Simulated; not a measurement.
All-electron atom: As3+ in [Ar] 3d10 4s2. Method: Dirac Kohn-Sham, PBEsol, spin-unpolarised, spherical densities, finite nucleus; Fermi nuclear charge, rms radius 4.0968 fm; computed with a radial shooting solver on a logarithmic mesh with Libxc functionals.

Unscreened Slater integrals over Kohn-Sham orbitals (hartree). Large and small components are both included. Empty in this configuration: 4p1/2.

integral            value
F0(4s1/2,4s1/2)   0.51722
F0(4s1/2,3d5/2)   0.65340
G2(4s1/2,3d5/2)  0.064691
F0(4s1/2,3d3/2)   0.65391
G2(4s1/2,3d3/2)  0.063887
F0(4s1/2,3p3/2)   0.65940
G1(4s1/2,3p3/2)  0.045965
F0(4s1/2,4p1/2)   0.48090
G1(4s1/2,4p1/2)   0.32466
F0(3d5/2,3d5/2)    1.3673
F2(3d5/2,3d5/2)   0.64423
F4(3d5/2,3d5/2)   0.40311
F0(3d5/2,3d3/2)    1.3719
F2(3d5/2,3d3/2)   0.64624
G2(3d5/2,3d3/2)   0.64516
G4(3d5/2,3d3/2)   0.40371
F0(3d5/2,3p3/2)    1.4045
F2(3d5/2,3p3/2)   0.66920
G1(3d5/2,3p3/2)   0.81585
G3(3d5/2,3p3/2)   0.50145
F0(3d5/2,4p1/2)   0.58103
G3(3d5/2,4p1/2)  0.043345
F0(3d3/2,3d3/2)    1.3764
F2(3d3/2,3d3/2)   0.64829
F0(3d3/2,3p3/2)    1.4091
F2(3d3/2,3p3/2)   0.67095
G1(3d3/2,3p3/2)   0.81685
G3(3d3/2,3p3/2)   0.50218
F0(3d3/2,4p1/2)   0.58142
G1(3d3/2,4p1/2)  0.047916
F0(3p3/2,3p3/2)    1.4560
F2(3p3/2,3p3/2)   0.72798
F0(3p3/2,4p1/2)   0.58543
G2(3p3/2,4p1/2)  0.034668
F0(4p1/2,4p1/2)   0.45221

Cost: the run behind this needed 0.09 s on one thread (processor not recorded).
